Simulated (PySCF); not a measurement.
Gas-phase reaction: 2 Sb(CH3)3 + 3 C2H2 (acetylene) ⇌ 2 SbH3 + 3 C4H6 (cyclic)

Energies from PySCF, thermal terms from the rigid-rotor harmonic-oscillator model, ideal gas at 1 bar. † marks an energy on the PBE0/def2-TZVP geometry and frequencies. MP2 and CCSD(T) freeze the core. All species are closed-shell singlets. Sb: scalar-relativistic def2 core potential, no spin-orbit coupling. MP2 isn't extrapolated to the basis-set limit; its ΔH°(298 K) is -64.2 kJ in def2-SVP and 53.8 kJ in def2-TZVPP. CCSD(T) isn't extrapolated to the basis-set limit. The harmonic model lacks anharmonicity and excited electronic states, which grow with temperature; levels with a mode under 35 cm⁻¹ are left out. Soft modes under 120 cm⁻¹ make the harmonic entropy rough for Sb(CH3)3.

ΔH° and ΔS° at 298 K: CCSD(T)/def2-SVP† -98 kJ, -65 J/K; M06-2X/def2-TZVP† 29 kJ, -65 J/K; MP2/def2-TZVPP† 54 kJ, -65 J/K; PBE/def2-TZVP† -70 kJ, -65 J/K; PBE0/def2-SVP† -189 kJ, -65 J/K.

**Question.** With the heat capacities included, give log10 K (1 bar) at 600, 1000, 1200, 1400, 1800 K from CCSD(T)/def2-SVP†, M06-2X/def2-TZVP†, MP2/def2-TZVPP†, PBE/def2-TZVP†, PBE0/def2-SVP†.

**Answer.** 
| T (K) | CCSD(T)/def2-SVP† | M06-2X/def2-TZVP† | MP2/def2-TZVPP† | PBE/def2-TZVP† | PBE0/def2-SVP† |
|---|---|---|---|---|---|
| 600 | 4.3 | -6.8 | -8.9 | 1.9 | 12.2 |
| 1000 | 0.0 | -6.6 | -7.9 | -1.5 | 4.8 |
| 1200 | -1.1 | -6.7 | -7.7 | -2.3 | 2.8 |
| 1400 | -1.9 | -6.7 | -7.6 | -3.0 | 1.5 |
| 1800 | -3.0 | -6.7 | -7.4 | -3.8 | -0.4 |
